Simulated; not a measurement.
The numbers below are computed, except where a source is named.
Fractional charge and spin in the 6d shell of dubnium: the spin-up occupation runs from 1 to 2 and the spin-down occupation from 0 to 1; the fullest corner is Db, [Rn] 5f14 7s2 6d(up 2, down 1). Level of theory: scalar-relativistic Kohn-Sham, PBE, spin-polarised, spherical densities, finite nucleus; Fermi nuclear charge, rms radius of each element as measured or else 0.836 A^(1/3) + 0.57 fm (a radial shooting solver on a logarithmic mesh with Libxc functionals). Energy (eV) minus the two flat planes that join the four corners (they meet along the diagonal where the two added fractions sum to one electron); zero is where a piecewise linear energy would lie.

down \ up,1,1.25,1.5,1.75,2
0,0.000,-0.852,-1.125,-0.835,0.000
0.25,-0.836,-1.075,-0.753,0.111,-0.699
0.5,-1.104,-0.748,0.148,-0.633,-0.916
0.75,-0.819,0.111,-0.639,-0.892,-0.673
1,0.000,-0.716,-0.938,-0.690,0.000

Corners above the fullest one (they belong to Db+ and the next ion): (up 2, down 0) 6.172 eV, (up 1, down 1) 6.764 eV, (up 1, down 0) 21.728 eV. With half an added electron in each spin the energy lies 0.148 eV from the planes, and with half an added electron in spin up alone -1.125 eV. The planes are only a guide here: the flat-plane condition holds for ground states with one frontier orbital, while this shell is degenerate and averaged over m.

Run times: 25 timed runs behind this needed 0.33 to 0.39 s of wall time each (median 0.35 s), on one thread (processor not recorded).
